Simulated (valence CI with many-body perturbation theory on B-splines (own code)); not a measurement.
Values are calculated unless marked as measured or tabulated.
Mt⁹⁶⁺: magnetic and hyperfine properties of the levels

Method: valence CI with perturbative core correlation (CI+MBPT): three valence electrons over a frozen Dirac-Fock core [Ne], radial functions for each j: 11 s, 11 p, 10 d, 8 f, 5 g, 2 h, with the one-electron correlation potential Σ1, the two-electron term Σ2, the three-electron term Σ3, Breit, model QED; selected CI, second order for the rest, scaled by the run's own slope (own B-spline code, finite nucleus).

No measured spectrum was set against this ion. As an estimate, large intervals hold to a few tenths of a per cent, small ones and those within an open d or f shell to about a per cent.

A/g_I is the dipole constant over the nuclear g factor μ/I (μ in nuclear magnetons, uniformly magnetised nucleus), B/Q the quadrupole constant per barn. Both hold the static response of the core; the bare values leave it out. Large factors of s and p1/2 electrons are usually good to 5 to 10 %; those of open d and f shells near neutrality can be off by tens of per cent, and small factors of p3/2, d and f electrons come from cancelling terms and can be off by a factor of two or in sign, in half-filled shells by more. B is blank for J = 1/2, where it vanishes, and for nearly pure S terms. Energies count from the lowest level.

Levels are named by their leading jj configuration (3d3/2^4 stands for four electrons in 3d with j = 3/2), which in mixed levels can hold well under half, so a name can repeat and another be missing. Letters in brackets count levels of one name in rising energy.

```tsv
Level	E (eV)	g	A/g_I (MHz)	A/g_I bare	B/Q (MHz/b)	B/Q bare
(3s^2 3p1/2) J=1/2	0.0	0.616	2.33e+07	2.29e+07		
(3s 3p1/2^2) J=1/2	319.8	1.983	5.55e+07	5.45e+07		
(3s^2 3p3/2) J=3/2	2594.1	1.301	887000	877000	2000000	1980000
(3s 3p1/2 3p3/2) J=3/2 [a]	2857.7	1.564	9420000	9260000	1650000	1640000
(3s 3p1/2 3p3/2) J=5/2	2888.9	1.298	1.63e+07	1.60e+07	1860000	1850000
(3s 3p1/2 3p3/2) J=3/2 [b]	2911.3	0.960	3040000	3010000	629000	626000
(3s 3p1/2 3p3/2) J=1/2	2939.0	1.298	-2.48e+07	-2.44e+07		
(3s^2 3d3/2) J=3/2	2992.0	0.840	27400	54600	605000	606000
(3s 3p1/2 3d3/2) J=3/2 [a]	3198.8	0.575	-3720000	-3630000	449000	454000
(3s 3p1/2 3d3/2) J=5/2	3232.9	0.981	1.60e+07	1.58e+07	302000	310000
(3p1/2^2 3p3/2) J=3/2	3237.8	1.166	4990000	4920000	1310000	1300000
(3s 3p1/2 3d3/2) J=1/2	3283.4	0.413	-2.55e+07	-2.50e+07		
(3s 3p1/2 3d3/2) J=3/2 [b]	3309.2	1.242	1.07e+07	1.06e+07	715000	711000
(3s^2 3d5/2) J=5/2	3448.9	1.171	229000	237000	372000	373000
(3p1/2^2 3d3/2) J=3/2	3582.7	0.764	484000	493000	368000	376000
(3s 3p1/2 3d5/2) J=5/2 [a]	3718.4	1.335	4700000	4630000	348000	349000
(3s 3p1/2 3d5/2) J=7/2	3745.1	1.206	1.14e+07	1.12e+07	242000	244000
(3s 3p1/2 3d5/2) J=5/2 [b]	3762.9	1.015	140000	162000	317000	317000
(3s 3p1/2 3d5/2) J=3/2	3766.8	1.113	-1.54e+07	-1.51e+07	195000	196000
(3p1/2^2 3d5/2) J=5/2	4097.1	1.171	152000	175000	318000	319000
(3s 3p3/2^2) J=5/2	5470.2	1.427	1.18e+07	1.16e+07	143000	142000
(3s 3p3/2^2) J=1/2	5533.2	1.939	5.57e+07	5.47e+07		
(3s 3p3/2^2) J=3/2	5544.7	1.171	-1.01e+07	-9890000	-119000	-118000
(3s 3p3/2 3d3/2) J=5/2 [a]	5795.5	1.189	8920000	8780000	133000	131000
(3p1/2 3p3/2^2) J=3/2	5814.4	1.399	4020000	3960000	-158000	-159000
(3s 3p3/2 3d3/2) J=1/2 [a]	5830.5	2.118	3.45e+07	3.39e+07		
(3s 3p3/2 3d3/2) J=3/2 [a]	5834.8	1.220	-2130000	-2080000	134000	130000
(3s 3p3/2 3d3/2) J=7/2	5841.8	1.175	8500000	8380000	2350000	2340000
(3p1/2 3p3/2^2) J=1/2	5845.8	0.603	9300000	9170000		
(3s 3p3/2 3d3/2) J=5/2 [b]	5851.5	1.097	907000	911000	1240000	1230000
(3s 3p3/2 3d3/2) J=3/2 [b]	5895.9	1.012	3080000	3040000	-951000	-940000
(3s 3p3/2 3d3/2) J=5/2 [c]	5913.0	1.002	-50600	-31400	736000	738000
(3s 3p3/2 3d3/2) J=1/2 [b]	5929.1	0.610	1.72e+07	1.70e+07		
(3p1/2 3p3/2 3d3/2) J=5/2 [a]	6124.5	0.940	5760000	5680000	-135000	-131000
(3p1/2 3p3/2 3d3/2) J=3/2 [a]	6140.9	0.849	3250000	3210000	-1100000	-1090000
(3p1/2 3p3/2 3d3/2) J=1/2 [a]	6147.2	0.160	1.18e+07	1.16e+07		
(3p1/2 3p3/2 3d3/2) J=7/2	6154.9	0.980	3880000	3830000	2320000	2310000
(3s 3d3/2^2) J=3/2	6184.4	0.797	-6950000	-6810000	99000	96800
(3p1/2 3p3/2 3d3/2) J=5/2 [b]	6190.8	1.070	1390000	1380000	1390000	1380000
(3p1/2 3p3/2 3d3/2) J=1/2 [b]	6198.0	1.717	1.88e+07	1.85e+07
```

Cost: the run behind this took 83 s of wall time on one thread of Arm Neoverse V1. The host was shared with other jobs.
